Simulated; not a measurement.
CH$_{5}$FS$_{2}$Si (`C[SiH](F)SS`). Total charge 0; spin multiplicity 1.

Z-matrix (Å, degrees):
```
C
Si 1 1.847
H 1 1.092 2 110.1
H 1 1.093 2 110.0 3 119.7
H 1 1.091 2 110.7 3 -120.2
F 2 1.601 1 108.4 3 -174.9
S 2 2.135 1 113.5 3 63.6
H 2 1.484 1 113.6 3 -55.1
S 7 2.067 2 98.9 1 54.0
H 9 1.346 7 97.7 2 86.1
```

(1) What are the harmonic wavenumbers in cm⁻¹ at PBE0-D4/def2-TZVP (finite differences of forces, unscaled)? (An estimate is asked.)

(2) Is this a minimum?

(3) Give the ideal-gas thermochemistry at 298.15 K and 1 bar (rigid rotor, harmonic oscillator; point group C1, symmetry number 1).

Answers

(1) The calculation gave: 58, 122, 145, 188, 246, 278, 308, 481, 528, 667, 735, 770, 829, 879, 889, 918, 1276, 1439, 1447, 2229, 2680, 3055, 3142, 3152.

(2) Yes, all 24 modes are real.

(3) Zero-point energy 158.3 kJ/mol; H(298) − E = 181.6 kJ/mol; entropy 370.8 J/(mol·K), of which translation 169.4, rotation 117.4, vibration 84.0; G(298) − E = 71.1 kJ/mol. Modes under 100 cm⁻¹ are hindered rotations or soft bends, so the harmonic entropy is rough.

Wall times of runs on this molecule (10 atoms): PBE0-D4/def2-TZVP relaxation, 32 s; PBE0-D4/def2-TZVP vibrational analysis, 2.1 min. They ran on 4 threads of AMD EPYC 7B13. The hosts were shared with other jobs. The program was a development build.
